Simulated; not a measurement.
Reaction (ligand exchange at the Si–C bond): `C[SiH2]C(F)Br` + `[SH][GaH2]` → `C[SiH2][S][GaH2]` + `FCBr`

Computed with an electronic-structure code on PBE0-D4/def2-TZVP structures; ΔE is electronic, products minus reactants. CCSD(T)/CBS adds triple-zeta CCSD(T) − MP2 to the extrapolated MP2 energy (def2 sets, frozen cores). For Br, Ga outer-core shells are correlated without core-valence functions, which leaves a few kJ/mol of doubt a bond. Scalar relativity is left out up to krypton. One conformer a species, not always the lowest.

```tsv
species	CCSD(T)/CBS(def2) energy (Eh)
`C[SiH2]C(F)Br`	-3041.90360
`[SH][GaH2]`	-2323.53734
`C[SiH2][S][GaH2]`	-2653.11950
`FCBr`	-2712.35054
```

(1) Work out ΔE.

Largest T1 diagnostic among the species: 0.013.

Answers

(1) ΔE = (-2653.11950) + (-2712.35054) − (-3041.90360) − (-2323.53734) = -0.02910 Eh = -76.4 kJ/mol.

From PBE to PBE0 (25 % exact exchange), in def2-TZVPP and without D4, ΔE moves by −4.8 kJ/mol.

Wall times of runs on species here: PBE0-D4/def2-TZVP vibrational analysis (3 runs), 14 to 46 s each. They ran on 2 threads of AMD EPYC 7R13 (where recorded), plus one NVIDIA H100 GPU for one of the runs. Some shared hosts and GPUs; development build.
